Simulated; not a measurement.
Values are calculated unless marked as measured or tabulated.
Problem. The table gives one normalised radial function P(r) = r R(r) (large component) of Cm2+ in [Rn] 5f8 (r in bohr). Code: a radial shooting solver on a logarithmic mesh with Libxc functionals. Model: Dirac Kohn-Sham, PBEsol, spin-unpolarised, spherical densities, point nucleus; open shells are shared between the two j in proportion to 2j + 1.

r,P
0.0007045,0.0104
0.0008136,0.0118
0.0009471,0.0134
0.001094,0.0151
0.001273,0.0173
0.001471,0.0197
0.001698,0.0224
0.001977,0.0258
0.002283,0.0295
0.002658,0.0342
0.00307,0.0393
0.003574,0.0456
0.004128,0.0526
0.004767,0.0606
0.005549,0.0704
0.006409,0.0810
0.007461,0.0936
0.008616,0.1067
0.01003,0.1217
0.01158,0.1366
0.01338,0.1513
0.01558,0.1656
0.01799,0.1765
0.02094,0.1828
0.02418,0.1815
0.02815,0.1694
0.03251,0.1451
0.03755,0.1062
0.04371,0.0489
0.05048,-0.0189
0.05877,-0.0984
0.06788,-0.1711
0.07902,-0.2299
0.09126,-0.2523
0.1054,-0.2282
0.1227,-0.1452
0.1417,-0.0185
0.165,0.1401
0.1905,0.2744
0.2218,0.3493
0.2561,0.3198
0.2958,0.1825
0.3444,-0.0498
0.3977,-0.2889
0.463,-0.4729
0.5347,-0.5109
0.6225,-0.3728
0.7189,-0.0961
0.8302,0.2536
0.9665,0.6062
1.116,0.8473
1.299,0.9597
1.501,0.9325
1.747,0.7979
2.018,0.6177
2.33,0.4310
2.713,0.2620
3.133,0.1451
3.647,0.0678
4.212,0.0284
4.903,0.0095
5.663,0.0028

Which n and l does it have? It may be an empty orbital.

Solution. n = 6, l = 1: the number of nodes gives n - l - 1 = 4, the rise at small r points to l (for j = l - 1/2 the large component starts as r^gamma with gamma = sqrt(l^2 - (Z/c)^2) = 0.71 and the r^(l+1) term takes over further out; the orbital of l - 1 with the same j starts with the same power, but with a larger coefficient, and does not steepen), and the extent must fit the shell. The curve is that of 6p1/2; the two j differ most near the nucleus, where j = l - 1/2 has the larger amplitude, and in heavy atoms j = l - 1/2 is also the more compact. 6p1/2: eigenvalue -45.953 eV, 4 radial nodes at r = 0.0486, 0.144, 0.334, 0.749 bohr, <r> = 1.52 bohr, 90 % of the charge inside 2.19 bohr.

The run behind this took 0.24 s (wall time) on one thread (processor not recorded).
